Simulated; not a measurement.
Reactions of C₂H₄BNO (`B1C=NCO1`).

Program: an electronic-structure code. Geometries: PBE0-D4/def2-TZVP. ΔE: electronic, gas phase. CCSD(T)/CBS adds triple-zeta CCSD(T) − MP2 to the extrapolated MP2 energy (def2 sets, frozen cores). This one scheme is used for every species, atoms too. Functionals use def2-TZVPP. No spin–orbit coupling; open shells (•) take unrestricted orbitals. Spin–orbit coupling would lower the free atoms: a little for B, C, O. One conformer a species, not always the lowest. Close contacts that the SMILES don't draw, and that count in the energies: O···B 1.66 Å in `BC(=O)N=C`.

```
                               reaction  HF/CBS(def2) (kJ/mol)  MP2/CBS(def2) (kJ/mol)  revPBE-D4 (kJ/mol)  ωB97X-V (kJ/mol)
                  `B1C=NCO1` → `BCOC#N`                    219                     253                 252               252
               `B1C=NCO1` → `BC(=O)N=C`                    238                     236                 191               224
                `B1C=NCO1` → `NB1CC1=O`                    152                     136                 114               133
`B1C=NCO1` → B• + 2 C• + 4 H• + N• + O•                   2737                    3966                3905              3887
```

(1) Give the CCSD(T)/CBS values in the same order. (Best estimate.)

Largest T1 diagnostic: 0.018, for `BC(=O)N=C`.

Results:

(1) Computed: 255, 233, 140, 3858 kJ/mol.

Wall-clock times of runs on species here (9 atoms): revPBE-D4/def2-TZVPP single point (4 runs), 1.9 to 2.3 s each; PBE0-D4/def2-TZVPP single point (4 runs), 2.5 to 3 s each; PBE0-D4/def2-TZVP relaxation (4 runs), 25 to 45 s each; PBE0-D4/def2-TZVP vibrational analysis (4 runs), 1.9 to 2.4 min each. They ran on 2 threads of Arm Neoverse V1 or Arm Neoverse V2. The hosts were shared with other jobs. The program was a development build.
